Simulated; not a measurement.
Consider the ligand exchange at the Si–N bond: `N[Si](N)(O)O` + `CN[Si](N)(F)F` → `CN([Si](N)(O)O)[Si](N)(F)F` + NH₃.

Calculated with an electronic-structure code (gas phase, PBE0-D4/def2-TZVP geometries, no zero-point term in ΔE). CCSD(T)/CBS adds triple-zeta CCSD(T) − MP2 to the extrapolated MP2 energy (def2 sets, frozen cores). This one scheme is used for every species. DFT in def2-TZVPP. Each species was taken in one conformer, which may not be the lowest.

`N[Si](N)(O)O`:

Z-matrix (Å, degrees):
```
Si
N 1 1.697
O 1 1.647 2 101.9
N 1 1.699 2 112.2 3 -125.3
O 1 1.648 2 115.2 3 119.1
H 2 1.004 1 122.0 3 -9.8
H 2 1.004 1 122.6 3 154.1
H 3 0.958 1 115.5 2 163.0
H 4 1.005 1 122.6 2 69.7
H 4 1.005 1 120.4 2 -134.8
H 5 0.958 1 115.3 2 -30.2
```

`CN[Si](N)(F)F`:

```xyz
12

C     1.252    0.621    1.344
N     0.011    0.174    0.744
Si   -0.308   -0.001   -0.898
N    -1.571   -1.092   -1.129
F     1.087   -0.374   -1.570
F    -0.754    1.313   -1.682
H     1.499    0.024    2.227
H     1.223    1.675    1.640
H     2.066    0.498    0.629
H    -0.782    0.203    1.365
H    -2.176   -1.024   -1.930
H    -1.548   -2.018   -0.740
```

`CN([Si](N)(O)O)[Si](N)(F)F`:

Z-matrix (Å, degrees):
```
C
N 1 1.468
H 1 1.091 2 109.7
H 1 1.092 2 110.9 3 119.4
H 1 1.095 2 111.9 3 -119.3
Si 2 1.731 1 118.5 3 22.4
Si 2 1.698 1 119.7 3 -162.3
O 6 1.634 2 116.0 1 67.9
N 6 1.696 2 107.3 1 -47.9
O 6 1.641 2 105.7 1 -176.1
F 7 1.598 2 111.7 1 128.9
N 7 1.691 2 111.7 1 10.1
F 7 1.593 2 110.5 1 -116.9
H 8 0.959 6 115.3 2 86.9
H 9 1.005 6 122.2 2 -47.3
H 9 1.006 6 120.7 2 158.5
H 10 0.959 6 119.2 2 52.2
H 12 1.006 7 121.4 2 -59.1
H 12 1.007 7 119.0 2 155.5
```

NH₃:

Z-matrix (Å, degrees):
```
N
H 1 1.013
H 1 1.013 2 107.1
H 1 1.013 2 107.1 3 -114.5
```

| species | PBE0 energy (Eh) |
| --- | --- |
| `N[Si](N)(O)O` | -552.96316 |
| `CN[Si](N)(F)F` | -640.29017 |
| `CN([Si](N)(O)O)[Si](N)(F)F` | -1136.73342 |
| NH₃ | -56.51575 |

Work out ΔE.

ΔE = (-1136.73342) + (-56.51575) − (-552.96316) − (-640.29017) = 0.00416 Eh = +10.9 kJ/mol. CCSD(T)/CBS gives +0.6 kJ/mol.

Largest T1 diagnostic among the species: 0.011.

In def2-TZVPP, CCSD(T) changes the Hartree–Fock value by −25.3 kJ/mol (the triples alone add −4.8 kJ/mol) and MP2 changes it by −24.9 kJ/mol. The D4 term adds −17.6 kJ/mol with B3LYP and −10.6 kJ/mol with PBE0; it sums over pairs of atoms, weighted by their polarisabilities, and B3LYP, whose exchange is more repulsive, gets the larger term.

B3LYP here is the variant with VWN-RPA as its local correlation; programs differ in this.

Wall-clock times of runs on species here (4 to 19 atoms): PBE0-D4/def2-TZVPP single point (4 runs), 0.46 to 5.5 s each on 2 to 4 threads, plus one NVIDIA H100 GPU for one of the runs; PBE0-D4/def2-TZVP relaxation (4 runs), 2.4 to 42 s each on 2 to 4 threads, plus one NVIDIA H100 GPU for one of the runs; PBE0-D4/def2-TZVP vibrational analysis (2 runs), 7.5 s to 2.1 min each on 2 to 4 threads; CCSD(T)/def2-TZVPP single point (4 runs), 1.6 s to 7.1 min each on 2 to 4 threads, plus one NVIDIA H100 GPU for one of the runs. They ran on AMD EPYC 7R13 or Arm Neoverse V1 (where recorded). Some hosts and some GPUs were shared, so the times are rough. The program was a development build.
